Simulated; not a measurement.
**Molecular dynamics of BFH$_{4}$O$_{2}$**

input.yaml

```yaml
crystal:
  periodic: [false, false, false]
  atoms:
    - { symbol: B, position_ang: [-0.011546, 0.21212, 0.023062] }
    - { symbol: O, position_ang: [0.134245, -0.032824, 1.561891] }
    - { symbol: H, position_ang: [-0.730205, -0.252314, 1.924652] }
    - { symbol: O, position_ang: [1.080734, -0.184538, -0.696858] }
    - { symbol: H, position_ang: [1.455667, -0.999281, -0.364439] }
    - { symbol: F, position_ang: [-1.269841, -0.094258, -0.356672] }
    - { symbol: H, position_ang: [0.048786, 1.560519, 0.195201] }
    - { symbol: H, position_ang: [0.10276, 1.119475, 1.133864] }
basis:
  gaussian: { orbitals: "6-31G*" }
hamiltonian:
  xc: { name: BHLYP }
  dispersion: d4
md:
  timestep: 0.5
  n_steps: 200
  ensemble: nve
  temperature: 300.0
  initial_velocities: maxwell_boltzmann
  seed: 4305
```

Run as:

```bash
$ dft run input.yaml --threads 1 --pin off --max-ram 2048MiB --backend cpu --events-out ev --progress --plain --runs-dir out
```

It starts at the highest image of a converged band. Of that band: Neighbouring images differ by up to 1.8 eV, so the band resolves the path poorly. A vibrational analysis at the climbing image gives 2 clearly imaginary modes (1671i, 200i cm⁻¹): a point of higher order. A lower path may pass nearby, or the ends, which weren't checked, may share the extra mode.

Output, in part (step lines, the closing report, with atoms numbered from 0):

```
md step     0: t =     0.00 fs  T =   300.0 K  F+E_penalty+E_count = -7549.93920322 eV  E_kin = 0.232668 eV  conserved = -7549.70653523 eV  (25 SCF iters)
[... lines left out ...]
Total energy: -7552.06362168 eV, -277.5332191243 hartree
Atom 0 at    -0.008897    -0.311929     0.250005 Å, force    -1.961567    -1.238384     1.456370 eV/Å
Atom 1 at     0.097965    -0.849736     1.520620 Å, force     0.825174     0.725080    -0.896762 eV/Å
Atom 2 at    -0.555859    -0.758927     2.201828 Å, force    -0.591955     0.149710    -0.325766 eV/Å
Atom 3 at     1.055456    -0.247898    -0.528121 Å, force    -2.777709    -0.061005    -2.159352 eV/Å
Atom 4 at     1.911622    -0.027798    -0.340074 Å, force     2.764914     0.455320     1.305225 eV/Å
Atom 5 at    -1.254545    -0.073713    -0.269701 Å, force     1.741139    -0.030691     0.620270 eV/Å
Atom 6 at     0.210259    10.928029    -2.281280 Å, force     0.362347     0.661940     0.767340 eV/Å
Atom 7 at    -0.028665    10.491592    -2.787310 Å, force    -0.362343    -0.661970    -0.767326 eV/Å
Dipole moment:     0.241420     0.169763     0.366061 e Å
```

The steps, from the saved trajectory:

| time (fs) | T (K) | potential energy less start (eV) | conserved less start (meV/atom) |
| --- | --- | --- | --- |
| 0 | 300 | 0.000 | 0.00 |
| 3 | 160 | 0.110 | 0.27 |
| 6 | 95 | 0.162 | 0.31 |
| 9 | 274 | 0.021 | 0.13 |
| 12 | 620 | -0.247 | 0.21 |
| 15 | 1424 | -0.870 | 0.22 |
| 18 | 2372 | -1.607 | 0.02 |
| 21 | 2885 | -2.005 | -0.01 |
| 24 | 2941 | -2.045 | 0.37 |
| 27 | 3253 | -2.290 | 0.06 |
| 30 | 3331 | -2.352 | -0.18 |
| 33 | 2948 | -2.054 | 0.04 |
| 36 | 2604 | -1.785 | 0.28 |
| 39 | 2734 | -1.887 | 0.06 |
| 42 | 2738 | -1.891 | 0.01 |
| 45 | 2452 | -1.667 | 0.28 |
| 48 | 2635 | -1.811 | 0.03 |
| 51 | 2927 | -2.039 | -0.23 |
| 54 | 2700 | -1.859 | 0.27 |
| 57 | 2689 | -1.850 | 0.32 |
| 60 | 2725 | -1.880 | 0.07 |
| 63 | 2858 | -1.985 | -0.06 |
| 66 | 2852 | -1.978 | 0.17 |
| 69 | 2809 | -1.944 | 0.22 |
| 72 | 3258 | -2.295 | -0.07 |
| 75 | 3044 | -2.126 | 0.18 |
| 78 | 2429 | -1.650 | 0.17 |
| 81 | 2239 | -1.503 | 0.05 |
| 84 | 2694 | -1.856 | 0.05 |
| 87 | 3176 | -2.230 | 0.09 |
| 90 | 3213 | -2.260 | -0.11 |
| 93 | 2627 | -1.803 | 0.20 |
| 96 | 2577 | -1.764 | 0.25 |
| 99 | 3038 | -2.124 | -0.11 |

All steps were run. The conserved energy stayed within 0.4 meV per atom of its start (net change 0.18 meV per atom), so the integration is sound. The kinetic energy rose, since the run started high on the potential surface and went downhill. It ends in pieces (BFH2O2 + H2), so much of that is their flight and rotation, not heat. A run of 0.1 ps of so small a system gives no equilibrium averages. The orbitals stay closed-shell, which can raise the energy where a bond breaks towards radicals; this wasn't checked here.

Between its relaxed ends the band would form B1–H7, O2–H8 and break B1–O2, H7–H8. These pairs go: B1–H7 1.36 → 11.52 Å, O2–H8 1.23 → 12.13 Å, B1–O2 1.56 → 1.38 Å, H7–H8 1.04 → 0.71 Å. In the last frame they stand as before the step (other bonds may differ from the relaxed reactants and products). It ends as BFH2O2 + H2. Pairs count as bonded within 1.25 times the sum of covalent radii (0.12 Å more for H–H).

Last frame:

```xyz
8
Properties=species:S:1:pos:R:3
B -0.009 -0.312 0.250
O 0.098 -0.850 1.521
H -0.556 -0.759 2.202
O 1.056 -0.248 -0.528
H 1.912 -0.028 -0.340
F -1.254 -0.074 -0.270
H 0.210 10.928 -2.281
H -0.029 10.492 -2.787
```

Run time: 5.7 min on 1 thread of Arm Neoverse V2 (shared host), peak memory 0.11 GiB.
